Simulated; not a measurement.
C3H12AlN, triplet, geometry from GFN2-xTB (such geometries of metal compounds can be far from the true shape) (a higher spin typed on purpose: for a closed-shell molecule this is an excited state). Base run: CCSD(T)/6-31G* in the program.

Here is a job for the program.
Input:
```yaml
crystal:
  periodic: [false, false, false]
  atoms:
    - {symbol: Al, position_ang: [0.81356626, 1.36163868, 0.78662404]}
    - {symbol: H, position_ang: [2.21764177, 0.67308029, 0.37485736]}
    - {symbol: H, position_ang: [-0.51716751, 1.22694123, 1.99883333]}
    - {symbol: H, position_ang: [0.90272358, 0.52152248, 2.27199629]}
    - {symbol: C, position_ang: [0.30701776, -0.29210610, -1.58312928]}
    - {symbol: N, position_ang: [-0.22216297, -0.29253438, -0.23009154]}
    - {symbol: C, position_ang: [-1.66044059, -0.09487296, -0.26399794]}
    - {symbol: C, position_ang: [0.10593015, -1.54259734, 0.42991302]}
    - {symbol: H, position_ang: [-0.11512304, -1.10272099, -2.18760537]}
    - {symbol: H, position_ang: [1.38955887, -0.39847419, -1.53894685]}
    - {symbol: H, position_ang: [0.07977545, 0.66413217, -2.05575179]}
    - {symbol: H, position_ang: [-2.04864497, -0.09838585, 0.75317308]}
    - {symbol: H, position_ang: [-2.16599994, -0.87447886, -0.84565974]}
    - {symbol: H, position_ang: [-1.87575582, 0.87779813, -0.70786795]}
    - {symbol: H, position_ang: [-0.27655174, -2.40925879, -0.12169005]}
    - {symbol: H, position_ang: [1.18913326, -1.61606145, 0.51350198]}
    - {symbol: H, position_ang: [-0.31585418, -1.54019797, 1.43297298]}
basis:
  gaussian:
    orbitals: 6-31G*
magnetization: {spin_polarized: true, initial_magnetization: 2}
correlation: {method: ccsd_t}
```

Variants of this job, named by their change:

```json
[
 {"change": "base", "ΔE vs base (mEh)": "0.000", "MP2 correlation (Eh)": "-0.61717", "CC correlation without the perturbative part (Eh)": "-0.68412", "basis functions": "103", "core-seconds (rough)": "100", "outcome": "converged"},
 {"change": "lower_state_search = off", "ΔE vs base (mEh)": "-0.001", "MP2 correlation (Eh)": "-0.61717", "CC correlation without the perturbative part (Eh)": "-0.68412", "basis functions": "103", "core-seconds (rough)": "70", "outcome": "converged"},
 {"change": "diis_vectors = 4", "ΔE vs base (mEh)": "-0.002", "MP2 correlation (Eh)": "-0.61717", "CC correlation without the perturbative part (Eh)": "-0.68412", "basis functions": "103", "core-seconds (rough)": "200", "outcome": "converged"},
 {"change": "method = mp2", "ΔE vs base (mEh)": "[?]", "MP2 correlation (Eh)": "-0.61717", "CC correlation without the perturbative part (Eh)": "-", "basis functions": "103", "core-seconds (rough)": "4", "outcome": "converged"},
 {"change": "method = bccd", "ΔE vs base (mEh)": "[?]", "MP2 correlation (Eh)": "-0.61717", "CC correlation without the perturbative part (Eh)": "-0.68307", "basis functions": "103", "core-seconds (rough)": "90", "outcome": "converged"},
 {"change": "electrons = all", "ΔE vs base (mEh)": "-", "MP2 correlation (Eh)": "-", "CC correlation without the perturbative part (Eh)": "-", "basis functions": "-", "core-seconds (rough)": "-", "outcome": "cut at the time limit"},
 {"change": "method = ccsd", "ΔE vs base (mEh)": "19.625", "MP2 correlation (Eh)": "-0.61717", "CC correlation without the perturbative part (Eh)": "-0.68412", "basis functions": "103", "core-seconds (rough)": "70", "outcome": "converged"},
 {"change": "method = bccd_t", "ΔE vs base (mEh)": "-0.083", "MP2 correlation (Eh)": "-0.61717", "CC correlation without the perturbative part (Eh)": "-0.68307", "basis functions": "103", "core-seconds (rough)": "200", "outcome": "converged"}
]
```

### Question
What belongs in the gaps?

### Answer

- method = mp2, ΔE vs base (mEh): 86.574
- method = bccd, ΔE vs base (mEh): 20.671
